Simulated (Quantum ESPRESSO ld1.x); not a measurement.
Species: No2+. Configuration: [Rn] 5f13 7p1 (not the ground configuration).

Method: scalar-relativistic Kohn-Sham, LDA (Slater exchange, VWN5 correlation), spin-polarised, spherical densities, point nucleus; open shells are filled with parallel spins first; computed with ld1.x of Quantum ESPRESSO 7.5.

Energy parts (hartree):
total: -36573.670
kinetic: 45504.631
electron-nucleus: -94846.080
Hartree: 13321.824
exchange-correlation: -554.045

Orbitals (lengths in bohr, moments of r in powers of bohr; <r^-3> diverges for s and p1/2; r(90%) holds 90 % of the orbital's charge):
1s up: occ. 1; eigenvalue (hartree) -5526.73; r(90%) 0.0217; <r^4> 1.095e-07
1s down: occ. 1; eigenvalue (hartree) -5526.73; r(90%) 0.0217; <r^4> 1.095e-07
2s up: occ. 1; eigenvalue (hartree) -1077.46; r(90%) 0.0764; <r^4> 0.00001420
2s down: occ. 1; eigenvalue (hartree) -1077.46; r(90%) 0.0764; <r^4> 0.00001420
2p up: occ. 3; eigenvalue (hartree) -855.274; r(90%) 0.0770; <r^4> 0.00001474; <r^-3> 74790
2p down: occ. 3; eigenvalue (hartree) -855.274; r(90%) 0.0770; <r^4> 0.00001474; <r^-3> 74790
3s up: occ. 1; eigenvalue (hartree) -281.177; r(90%) 0.185; <r^4> 0.0005009
3s down: occ. 1; eigenvalue (hartree) -281.171; r(90%) 0.185; <r^4> 0.0005009
3p up: occ. 3; eigenvalue (hartree) -221.014; r(90%) 0.199; <r^4> 0.0006596; <r^-3> 18910
3p down: occ. 3; eigenvalue (hartree) -221.008; r(90%) 0.199; <r^4> 0.0006596; <r^-3> 18910
3d up: occ. 5; eigenvalue (hartree) -177.571; r(90%) 0.188; <r^4> 0.0005181; <r^-3> 1885
3d down: occ. 5; eigenvalue (hartree) -177.566; r(90%) 0.188; <r^4> 0.0005181; <r^-3> 1885
4s up: occ. 1; eigenvalue (hartree) -76.2772; r(90%) 0.386; <r^4> 0.009641
4s down: occ. 1; eigenvalue (hartree) -76.2728; r(90%) 0.386; <r^4> 0.009641
4p up: occ. 3; eigenvalue (hartree) -56.7496; r(90%) 0.427; <r^4> 0.01435; <r^-3> 5248
4p down: occ. 3; eigenvalue (hartree) -56.7455; r(90%) 0.427; <r^4> 0.01435; <r^-3> 5248
4d up: occ. 5; eigenvalue (hartree) -40.2060; r(90%) 0.451; <r^4> 0.01755; <r^-3> 486.0
4d down: occ. 5; eigenvalue (hartree) -40.2015; r(90%) 0.451; <r^4> 0.01755; <r^-3> 486.0
4f up: occ. 7; eigenvalue (hartree) -23.6793; r(90%) 0.451; <r^4> 0.01740; <r^-3> 112.7
4f down: occ. 7; eigenvalue (hartree) -23.6731; r(90%) 0.451; <r^4> 0.01739; <r^-3> 112.7
5s up: occ. 1; eigenvalue (hartree) -18.3431; r(90%) 0.766; <r^4> 0.1528
5s down: occ. 1; eigenvalue (hartree) -18.3259; r(90%) 0.766; <r^4> 0.1527
5p up: occ. 3; eigenvalue (hartree) -12.0268; r(90%) 0.881; <r^4> 0.2657; <r^-3> 1388
5p down: occ. 3; eigenvalue (hartree) -12.0059; r(90%) 0.881; <r^4> 0.2655; <r^-3> 1389
5d up: occ. 5; eigenvalue (hartree) -6.29606; r(90%) 1.04; <r^4> 0.5049; <r^-3> 108.5
5d down: occ. 5; eigenvalue (hartree) -6.27293; r(90%) 1.04; <r^4> 0.5048; <r^-3> 108.6
5f up: occ. 7; eigenvalue (hartree) -1.09513; r(90%) 1.60; <r^4> 3.147; <r^-3> 13.88
5f down: occ. 6; eigenvalue (hartree) -1.07280; r(90%) 1.61; <r^4> 3.165; <r^-3> 13.85
6s up: occ. 1; eigenvalue (hartree) -3.22206; r(90%) 1.69; <r^4> 3.593
6s down: occ. 1; eigenvalue (hartree) -3.20228; r(90%) 1.69; <r^4> 3.608
6p up: occ. 3; eigenvalue (hartree) -1.75742; r(90%) 2.18; <r^4> 9.901; <r^-3> 212.3
6p down: occ. 3; eigenvalue (hartree) -1.74209; r(90%) 2.18; <r^4> 9.876; <r^-3> 211.3
7p up: occ. 1; eigenvalue (hartree) -0.47722; r(90%) 5.55; <r^4> 407.6; <r^-3> 27.73
7p down: occ. 0; eigenvalue (hartree) -0.44595; r(90%) 5.66; <r^4> 439.3; <r^-3> 27.30

The highest occupied level is 7p up at -12.986 eV. Summed over all electrons, <r^2> = 64.29 bohr^2, which gives a Langevin (diamagnetic) susceptibility term of -50.9 x 10^-6 cm^3/mol. The density falls to 0.001 e/bohr^3 at r = 4.54 bohr.

The calculation behind this took 1 s of wall time on one thread (processor not recorded).
